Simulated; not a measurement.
HFSi, SMILES `F[SiH]` (charge 0, multiplicity 3), in its lowest triplet state; the ground state is a singlet.

Cartesian coordinates (Å):
```xyz
3

F      1.3316    -0.2340     0.0000
Si    -0.0647     0.5598     0.0000
H     -1.2670    -0.3259     0.0000
```
Charge 0, spin multiplicity 3.

**Question.** Give the CASSCF energy, the corrected energy and the weight of the reference for frozen-core fic-MRCISD+Q@CASSCF(2e,2o)/cc-pVTZ // PBE0-D3(BJ)/def2-TZVP.

**Answer.** 
```yaml
CASSCF energy: -388.9694 Ha
corrected_energy: -389.3189 Ha
weight_of_the_reference: 0.926
```
